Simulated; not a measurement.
A set of 12 reactions (substitution), with CCSD(T)/CBS values in kJ/mol:

```
                                                                              reaction     ΔE
                                     `CC(F)[BH][AlH2]` + HI → `CC(F)I` + `[BH2][AlH2]`   64.4
`FC(F)(F)C[O][GaH2]` + `[OH][SnH]([F])[F]` → `[F][SnH]([F])[O]C(F)(F)F` + `C[O][GaH2]`   25.8
            `C[SiH2]N` + `[CH3][GeH]([OH])[SeH]` → `C[O][GeH]([CH3])[SeH]` + `N[SiH3]`  103.2
                               `CC(=O)O[SiH3]` + `OC(Cl)I` → `COC(Cl)I` + `O=CO[SiH3]`   79.1
                            `N[CH2][GeH]([OH])[F]` + `CCS` → `CCSCN` + `[OH][GeH2][F]`   22.4
                                                 `CC1(O)CC1` + H–F → `OC1(F)CC1` + CH₄   25.0
               `C[Te]C(F)(F)F` + `[CH3][AlH][SH]` → `[CH3][AlH][S]C` + `FC(F)(F)[TeH]`   41.7
                           `C[N](C)[AlH][F]` + `[SH][K]` → `C[S][K]` + `C[NH][AlH][F]`   13.7
                 `C[C@H]1C[Si@H]1Cl` + `C[NH][InH2]` → `C[N](C)[InH2]` + `Cl[SiH]1CC1`   27.0
                                             `COC#CN` + `CB(O)S` → `COB(C)S` + `NC#CO`    6.3
                             `C=CC(=C)[SiH3]` + `N[SiH3]` → `C=CN[SiH3]` + `C=C[SiH3]`   32.6
                        `C[O][SnH2][Se]C` + `N=C(N)O` → `CNC(=N)O` + `C[O][SnH2][SeH]`   16.7
```

Program: an electronic-structure code. Geometries: PBE0-D4/def2-TZVP. ΔE: electronic, gas phase. CCSD(T)/CBS is the MP2 limit (def2-TZVPP, def2-QZVPP) plus CCSD(T) − MP2 in def2-TZVPP, frozen cores. This one scheme is used for every species. Functionals use def2-TZVPP. def2 core potentials past Kr. For Ga, Ge, I, In, K, Se, Sn, Te outer-core shells are correlated without core-valence functions, which leaves a few kJ/mol of doubt a bond. Scalar relativity is left out up to krypton. Each species was taken in one conformer, which may not be the lowest. Close contacts that the SMILES don't draw, and that count in the energies: Al···F 2.07 Å in `CC(F)[BH][AlH2]`.

Question: Give the mean, mean absolute and largest difference (level minus CCSD(T)/CBS, kJ/mol) for: PBE-D4, r2SCAN-D4, ωB97X-V, B2PLYP, PBE, r2SCAN, MP2/def2-TZVPP, CCSD(T)/def2-TZVPP, HF/def2-QZVPP, MP2/def2-QZVPP, SCS-MP2/def2-QZVPP, HF/CBS(def2), MP2/CBS(def2), CCSD/CBS(def2). (An estimate is asked.)

Answer: The calculation gave: 
```tsv
level	mean	mean absolute	largest
PBE-D4	-3.4	4.4	-17.4
r2SCAN-D4	-2.2	5.5	-21.8
ωB97X-V	-3.8	5.2	-18.2
B2PLYP	-3.1	3.7	-16.3
PBE	-4.0	5.2	-22.4
r2SCAN	-2.4	5.7	-23.2
MP2/def2-TZVPP	0.9	1.9	5.1
CCSD(T)/def2-TZVPP	-1.2	2.5	-5.4
HF/def2-QZVPP	-6.9	8.4	-26.4
MP2/def2-QZVPP	1.5	2.8	8.5
SCS-MP2/def2-QZVPP	-1.0	1.8	-6.2
HF/CBS(def2)	-6.9	8.4	-26.3
MP2/CBS(def2)	2.1	3.8	10.5
CCSD/CBS(def2)	-0.2	0.9	-2.6
```

The largest T1 diagnostic in the set is 0.017, for `C[N](C)[InH2]` (customary mark 0.02).

CCSD(T)/CBS is a level of theory with its own doubt, and the functionals carry their triple-zeta basis error, so these figures describe this set and don't rank the functionals.

Wall times of runs on species here (2 to 14 atoms): PBE-D4/def2-TZVPP single point (47 runs), 0.2 to 12 s each on 2 to 4 threads, plus one NVIDIA H100 GPU for 3 of the runs; r2SCAN-D4/def2-TZVPP single point (47 runs), 0.5 to 13 s each on 2 to 4 threads, plus one NVIDIA H100 GPU for 3 of the runs; wB97X-V/def2-TZVPP single point (47 runs), 0.4 to 18 s each on 2 to 4 threads, plus one NVIDIA H100 GPU for 3 of the runs; MP2/def2-QZVPP single point (37 runs), 4 to 37 s each on 2 to 4 threads, plus one NVIDIA H100 GPU for 4 of the runs; PBE0-D4/def2-TZVP relaxation (47 runs), 0.76 s to 2 min each on 2 to 4 threads, plus one NVIDIA H100 GPU for 4 of the runs; PBE0-D4/def2-TZVP vibrational analysis (37 runs), 1.2 s to 7.6 min each on 2 to 4 threads, plus one NVIDIA H100 GPU for one of the runs. They ran on various AMD EPYC, Arm Neoverse and Intel Xeon processors (where recorded). Some hosts and some GPUs were shared with other jobs. The program was a development build.
